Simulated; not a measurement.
Start from `BOC(F)B[SiH3]` and change one atom or group to get `BOC(C)F`.

PBE0-D4/def2-TZVP geometries, multiplicity 1. Each molecule was computed in one conformer, which needn't be the lowest.

```csv
property,`BOC(F)B[SiH3]`
size of the dipole moment (ωB97M-V/def2-TZVPP) / D,1.60
size of the dipole moment (PBE/def2-TZVPP) / D,1.40
LUMO energy (ωB97M-V/def2-TZVPP) / eV,-0.62
LUMO energy (PBE/def2-TZVPP) / eV,-3.64
HOMO–LUMO gap (PBE/def2-TZVPP) / eV,3.52
HOMO–LUMO gap (ωB97M-V/def2-TZVPP) / eV,10.06
```

Question: What does the change do to each property? (Best estimate.)

Answer: Computed: 
```csv
property,`BOC(C)F`,shift
size of the dipole moment (ωB97M-V/def2-TZVPP) / D,1.95,0.35
size of the dipole moment (PBE/def2-TZVPP) / D,1.88,0.48
LUMO energy (ωB97M-V/def2-TZVPP) / eV,1.18,1.80
LUMO energy (PBE/def2-TZVPP) / eV,-1.70,1.94
HOMO–LUMO gap (PBE/def2-TZVPP) / eV,5.74,2.22
HOMO–LUMO gap (ωB97M-V/def2-TZVPP) / eV,12.53,2.47
```

With PBE0 the HOMO falls by 0.49 eV and the LUMO rises by 1.93 eV, so the gap widens by about 2.42 eV. PBE moves the HOMO by -0.28 eV and ωB97M-V by -0.67 eV. Dipoles are sizes alone; their direction can turn.

Positive LUMOs are unbound, so they and the gaps depend on the basis.

Wall-clock times of runs on species here (11 to 13 atoms): PBE0-D4/def2-TZVPP single point (2 runs), 1.6 to 4.2 s each; wB97M-V/def2-TZVPP single point (2 runs), 7 to 16 s each; PBE0-D4/def2-TZVP relaxation (2 runs), 16 to 98 s each. They ran on 4 threads of Arm Neoverse V1 or Arm Neoverse V2. The hosts were shared with other jobs. The program was a development build.
